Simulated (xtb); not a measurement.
C₇H₇O, charge -1, singlet, at a GFN2-xTB geometry (a state made from the parent by changing its charge); GFN0-xTB (xtb).

The xtb input:
```
$ xtb mol.xyz --gfn 0 --chrg -1 --etemp 10 --json

# file mol.xyz
15

C     -2.80440527    -0.31983126    -0.10487125
C     -1.31030712    -0.14421460    -0.03903161
C     -0.45842550    -1.24544328     0.02167452
C      0.90566386    -1.10456067     0.06658548
C      1.54906595     0.17461857     0.05274247
O      2.80199305     0.31401844     0.09373218
C      0.64213935     1.27991363    -0.01033464
C     -0.72041835     1.11651886    -0.05453417
H     -3.14599719    -1.06490403     0.61780869
H     -3.12362154    -0.65598717    -1.09763053
H     -3.31364917     0.62097561     0.10767569
H     -0.89468189    -2.24362121     0.03570709
H      1.53818816    -1.98539958     0.11611069
H      1.06624796     2.27906348    -0.02166704
H     -1.36230838     1.99571769    -0.10124677
```

What the program printed (banner, timings and long lists left out):

```
   ID    Z sym.   atoms
    1    6 C      1-5, 7, 8
    2    8 O      6
    3    1 H      9-15

           -------------------------------------------------
          |                Calculation Setup                |
           -------------------------------------------------

           -------------------------------------------------
          |                 G F N 0 - x T B                 |
           -------------------------------------------------

          ...................................................
          :                      SETUP                      :
          :.................................................:
          :  # basis functions                  46          :
          :  # atomic orbitals                  46          :
          :  # shells                           30          :
          :  # electrons                        42          :
          :  electronic temp.           10.0000000     K    :
          :  accuracy                    1.0000000          :
          :  -> integral cutoff          0.2500000E+02      :
          :  -> integral neglect         0.1000000E-07      :
          ...................................................

         :::::::::::::::::::::::::::::::::::::::::::::::::::::
         ::                     SUMMARY                     ::
         :::::::::::::::::::::::::::::::::::::::::::::::::::::
         :: total energy             -23.380110087171 Eh    ::
         :: gradient norm              0.041820762928 Eh/a0 ::
         :: HOMO-LUMO gap              3.392947941377 eV    ::
         ::.................................................::
         :: H0 energy                -22.501482556965 Eh    ::
         :: repulsion energy           0.352562613912 Eh    ::
         :: electrostat energy        -1.212364286222 Eh    ::
         :: -> Gsolv                   0.000000000000 Eh    ::
         ::    -> Gsasa                0.000000000000 Eh    ::
         ::    -> Gshift               0.000000000000 Eh    ::
         :: dispersion energy         -0.005989257226 Eh    ::
         :: short-range corr.         -0.012836600670 Eh    ::
         :: add. restraining           0.000000000000 Eh    ::
         :: total charge              -1.000000000000 e     ::
         :::::::::::::::::::::::::::::::::::::::::::::::::::::

           -------------------------------------------------
          |                Property Printout                |
[...]
     9   1 H        0.924     0.041     2.441     2.443
    10   1 H        0.924     0.040     2.454     2.450
    11   1 H        0.924     0.042     2.424     2.435
    12   1 H        0.925     0.036     2.508     2.477
    13   1 H        0.925     0.069     2.097     2.265
    14   1 H        0.925     0.069     2.098     2.265
    15   1 H        0.925     0.035     2.519     2.482

 Mol. C6AA /au·bohr⁶  :       3036.959955
 Mol. C8AA /au·bohr⁸  :      73572.082809
 Mol. α(0) /au        :         86.835104

Wiberg/Mayer (AO) data.
largest (>0.10) Wiberg bond orders for each atom

 ---------------------------------------------------------------------------
     #   Z sym  total        # sym  WBO       # sym  WBO       # sym  WBO
 ---------------------------------------------------------------------------
     1   6 C    3.979 --     2 C    1.017    11 H    0.980     9 H    0.975
                            10 H    0.970
     2   6 C    3.968 --     8 C    1.393     3 C    1.386     1 C    1.017
     3   6 C    3.988 --     4 C    1.493     2 C    1.386    12 H    0.968
     4   6 C    3.970 --     3 C    1.493     5 C    1.261    13 H    0.968
                             6 O    0.100
     5   6 C    3.951 --     6 O    1.314     7 C    1.265     4 C    1.261
     6   8 O    1.604 --     5 C    1.314     7 C    0.101     4 C    0.100
     7   6 C    3.969 --     8 C    1.486     5 C    1.265    14 H    0.969
                             6 O    0.101
     8   6 C    3.987 --     7 C    1.486     2 C    1.393    15 H    0.968
     9   1 H    0.982 --     1 C    0.975
    10   1 H    0.986 --     1 C    0.970
    11   1 H    0.978 --     1 C    0.980
    12   1 H    0.981 --     3 C    0.968
    13   1 H    0.987 --     4 C    0.968
    14   1 H    0.987 --     7 C    0.969
    15   1 H    0.980 --     8 C    0.968
 ---------------------------------------------------------------------------

Topologies differ in total number of bonds
Writing topology from bond orders to xtbtopo.mol

 dipole moment from electron density (au)
     X       Y       Z
  -4.0796  -0.4680  -0.1447  total (Debye):   10.444

           -------------------------------------------------
          | TOTAL ENERGY              -23.380110087171 Eh   |
          | GRADIENT NORM               0.041820762928 Eh/α |
          | HOMO-LUMO GAP               3.392947941377 eV   |
           -------------------------------------------------

normal termination of xtb
```
